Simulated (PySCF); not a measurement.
(3E)-penta-1,3-diene (C5H8), SMILES C/C=C/C=C.

Geometry optimised at B3LYP-D3(BJ)/def2-SVP. One conformer was computed; it need not be the lowest.

Two levels are set side by side: TDA-PBE/def2-SVPD (PySCF) and TDA-B3LYP/def2-SVPD (PySCF). Vertical, same geometry. The lowest singlet is HOMO→LUMO+1 100 % with PBE and HOMO→LUMO 91 % with the other functional; states are paired by order. Differences are taken from unrounded values.

| quantity | TDA-B3LYP |
|---|---|
| lowest singlet excitation (eV) | 6.07 |
| lowest triplet excitation (TDA) (eV) | 3.13 |
| first bright state (f over 0.05) (eV) | 6.07 |
| its oscillator strength | 1.16 |

What does TDA-PBE give, and how far is it from TDA-B3LYP? (An estimate is asked for; the answer gives what the named calculation found.)


```csv
quantity,TDA-PBE,TDA-PBE minus TDA-B3LYP
lowest singlet excitation (eV),5.89,-0.18
lowest triplet excitation (TDA) (eV),3.12,-0.01
first bright state (f over 0.05) (eV),5.95,-0.12
its oscillator strength,0.99,-0.17
```

A lower first singlet is the usual sign of a functional without exact exchange. Differences between two approximate levels are no errors against the true value.

Rough cost on one machine, each run with all the roots and properties that it gave: TDA-B3LYP against TDA-PBE about 2 times.
